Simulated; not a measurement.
Isolated molecules relaxed with PBE0-D4/def2-TZVP; ΔE leaves out vibrations. CCSD(T)/CBS adds triple-zeta CCSD(T) − MP2 to the extrapolated MP2 energy (def2 sets, frozen cores). Functionals use def2-TZVPP. B3LYP here is the variant with VWN-RPA as its local correlation; programs differ in this. For Ga outer-core shells are correlated without core-valence functions, which leaves a few kJ/mol of doubt a bond. Scalar relativity is left out up to krypton. Each species was taken in one conformer, which may not be the lowest.

`[CH3][AlH][S][GaH2]` + `O[SiH2][SiH3]` → `[CH3][AlH][O][SiH2][SiH3]` + `[SH][GaH2]`  (ligand exchange at the Al–S bond)

```tsv
level	ΔE (kJ/mol)	difference from CCSD(T)/CBS
PBE-D4	-36.7	6.5
B3LYP-D4	-51.9	-8.7
ωB97X-V	-47.0	-3.8
B2PLYP	-49.0	-5.8
B3LYP	-49.8	-6.6
HF/def2-TZVPP	-53.7	-10.5
MP2/def2-TZVPP	-44.0	-0.8
HF/def2-QZVPP	-55.8	-12.6
SCS-MP2/def2-QZVPP	-47.1	-3.9
MP2/CBS(def2)	-40.4	2.8
CCSD(T)/CBS	-43.2	0
```

Largest T1 diagnostic among the species: 0.013.

In def2-TZVPP, CCSD(T) changes the Hartree–Fock value by +6.8 kJ/mol (the triples alone add +2.4 kJ/mol) and MP2 changes it by +9.7 kJ/mol.

CCSD(T)/CBS has its own doubt, a few kJ/mol and more with outer-core shells, so smaller differences from it don't rank the levels.

Wall times of runs on species here (5 to 14 atoms): PBE-D4/def2-TZVPP single point (4 runs), 1.3 to 4.3 s each; PBE0-D4/def2-TZVP vibrational analysis (3 runs), 30 to 94 s each. They ran on 2 to 4 threads of various AMD EPYC and Arm Neoverse processors (where recorded). Some hosts were shared, and the program was a development build.
